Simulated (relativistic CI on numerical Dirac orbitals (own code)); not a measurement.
Electric-dipole transitions in Rf LXVI

Method of calculation: Dirac-Coulomb-Breit CI, orbitals from a KLI potential per configuration, model QED (radiative potential, 1s self-energy scaled to tabulated hydrogen-like ionisation energies), unscaled Slater integrals (own radial code, finite nucleus).

CI space (outside the closed core [Ar] 3d10): 4s2.4p6.4d3, 4s2.4p6.4d2.4f, 4s2.4p5.4d4, 4s2.4p5.4d3.4f, 4s.4p6.4d4, 4s.4p6.4d3.4f, 4s2.4p6.4d.4f.5s, 4s2.4p6.4d2.5s, 4s2.4p6.4d2.5p, 4s2.4p5.4d3.5s, 4s2.4p6.4d2.5f, 4p6.4d4.4f, 4s2.4p6.4d.5s.5p, 4s.4p6.4d2.4f.5s, 4s2.4p6.4d2.6s, 4s2.4p6.4d2.6p, 4s2.4p6.4d2.6f, 4s2.4p6.4d2.7p, 4s2.4p6.4d.4f2, 4s2.4p6.4f3, 4s2.4p5.4d.4f3, 4s.4p6.4d.4f3, 4s2.4p6.4f2.5s, 4p6.4d5, 4p5.4d6, 4p5.4d5.4f, 4s2.4p6.4d.5s2, 4s2.4p6.4f.5s2, 4s2.4p5.4d.4f.5s2, 4s.4p6.4d.4f.5s2. Double excitations out of closed p, d and f shells are left out; levels of such configurations are missing from the list, as are those of other unlisted configurations, and high levels can miss mixing partners. These lack a partner that the ground configuration has and come out too high: 4s2.4p6.4d2.5p, 4s2.4p5.4d3.5s, 4s2.4p6.4d2.5f, 4s2.4p6.4d2.6s, 4s2.4p6.4d2.6p.

```csv
λ vac (nm),Lower,Upper,A (s⁻¹),gf,Branching (%)
2.5599,4s2.4p6.4d3 2D_3/2 [1],4s2.4p6.4d2.4f 2F°_5/2 [46],8.77e+12,5.17e+00,100.0
2.5662,4s2.4p6.4d3 4F_5/2 [2],4s2.4p6.4d2.4f 4G°_5/2 [121],5.27e+12,3.12e+00,61.2
2.5684,4s2.4p6.4d3 4F_5/2 [2],4s2.4p6.4d2.4f 2G°_7/2 [119],2.46e+12,1.95e+00,44.3
2.5745,4s2.4p6.4d3 4P_3/2 [3],4s2.4p6.4d2.4f 4F°_3/2 [124],4.09e+12,1.63e+00,61.2
2.5809,4s2.4p6.4d3 2H_9/2 [4],4s2.4p6.4d2.4f 2H°_9/2 [126],2.41e+12,2.41e+00,36.4
2.5836,4s2.4p6.4d3 2G_7/2 [5],4s2.4p6.4d2.4f 2H°_9/2 [126],4.17e+12,4.18e+00,63.0
2.5850,4s2.4p6.4d3 4P_3/2 [3],4s2.4p6.4d2.4f 4G°_5/2 [121],3.21e+12,1.93e+00,37.3
2.5865,4s2.4p6.4d3 2D_3/2 [1],4s2.4p6.4d2.4f 2D°_3/2 [45],7.19e+12,2.88e+00,99.9
2.6071,4s2.4p6.4d3 2G_7/2 [5],4s2.4p6.4d2.4f 2G°_7/2 [119],3.03e+12,2.47e+00,54.5
2.6088,4s2.4p6.4d3 2H_9/2 [4],4s2.4p6.4d2.4f 2H°_11/2 [117],4.08e+12,5.00e+00,98.4
2.6148,4s2.4p6.4d3 4F_7/2 [8],4s2.4p6.4d2.4f 2F°_7/2 [189],3.01e+12,2.47e+00,44.2
2.6226,4s2.4p6.4d3 2D_5/2 [7],4s2.4p6.4d2.4f 2P°_3/2 [136],5.97e+12,2.46e+00,95.8
2.6232,4s2.4p6.4d3 2H_9/2 [4],4s2.4p6.4d2.4f 2H°_11/2 [114],1.73e+12,2.14e+00,97.5
2.6290,4s2.4p6.4d3 2D_5/2 [7],4s2.4p6.4d2.4f 2D°_5/2 [135],5.85e+12,3.64e+00,77.0
2.6340,4s2.4p6.4d3 4F_7/2 [8],4s2.4p6.4d2.4f 4G°_9/2 [185],2.57e+12,2.67e+00,38.3
2.6542,4s2.4p6.4d3 4F_9/2 [9],4s2.4p6.4d2.4f 4G°_9/2 [185],3.39e+12,3.58e+00,50.7
2.6564,4s2.4p6.4d3 4F_9/2 [9],4s2.4p6.4d2.4f 2H°_11/2 [184],2.84e+12,3.60e+00,48.6
2.6763,4s2.4p6.4d3 4F_5/2 [2],4s2.4p6.4d2.4f 4D°_3/2 [104],3.15e+12,1.35e+00,64.6
2.6838,4s2.4p6.4d3 4F_5/2 [2],4s2.4p6.4d2.4f 2G°_7/2 [103],1.67e+12,1.44e+00,42.1
2.6915,4s2.4p6.4d3 2H_11/2 [13],4s2.4p6.4d2.4f 2H°_11/2 [184],2.99e+12,3.89e+00,51.2
2.6944,4s2.4p6.4d3 2F_7/2 [14],4s2.4p6.4d2.4f 2G°_9/2 [190],3.08e+12,3.36e+00,82.6
2.7014,4s2.4p5.4d4 2H°_11/2 [26],4s2.4p5.4d3.4f 4H_13/2 [337],3.42e+12,5.25e+00,98.3
2.7076,4s2.4p6.4d3 2H_11/2 [13],4s2.4p6.4d2.4f 2I°_13/2 [183],2.50e+12,3.85e+00,100.0
2.7128,4s2.4p6.4d3 2H_9/2 [4],4s2.4p6.4d2.4f 2G°_9/2 [105],2.73e+12,3.01e+00,68.6
2.8091,4s2.4p6.4d3 2G_9/2 [18],4s2.4p5.4d4 2F°_7/2 [243],4.23e+12,4.00e+00,77.6
2.8370,4s2.4p6.4d3 2H_11/2 [13],4s2.4p5.4d4 2G°_9/2 [179],3.78e+12,4.56e+00,86.5
2.8525,4s2.4p6.4d3 4F_9/2 [9],4s2.4p5.4d4 4D°_7/2 [176],3.16e+12,3.08e+00,72.6
2.8906,4s2.4p6.4d3 2H_9/2 [4],4s2.4p5.4d4 2F°_7/2 [92],1.92e+12,1.93e+00,68.9
2.9266,4s2.4p6.4d3 2G_9/2 [18],4s2.4p5.4d4 4F°_9/2 [228],3.73e+12,4.79e+00,99.7
2.9525,4s2.4p6.4d3 2H_11/2 [13],4s2.4p5.4d4 2H°_11/2 [170],2.06e+12,3.24e+00,86.3
```

Terms are leading LS components. Brackets give the number of a level in order of energy, since labels repeat. The list gives strong lines, with weight on those to low levels, without lines whose two gauges differ by over a factor of 2.5, among the lowest 400 of 9109 levels, so that lines to higher ones, which can be the strongest, are missing. Levels whose partners in the same complex of configurations lie outside the list can be far off, and so can their lines. Rates are taken at the computed energies, electric ones in the length gauge.

At this charge energies of transitions that change n are usually good to better than 1 %, and those within a shell (Δn = 0) to a few per cent.

LS names give the leading component of a level, which can be under half, so a name can repeat, a term be missing and a line seem to break the LS rules.

The run behind this took 13 s of wall time on one thread of Arm Neoverse V2. The host was shared with other jobs.
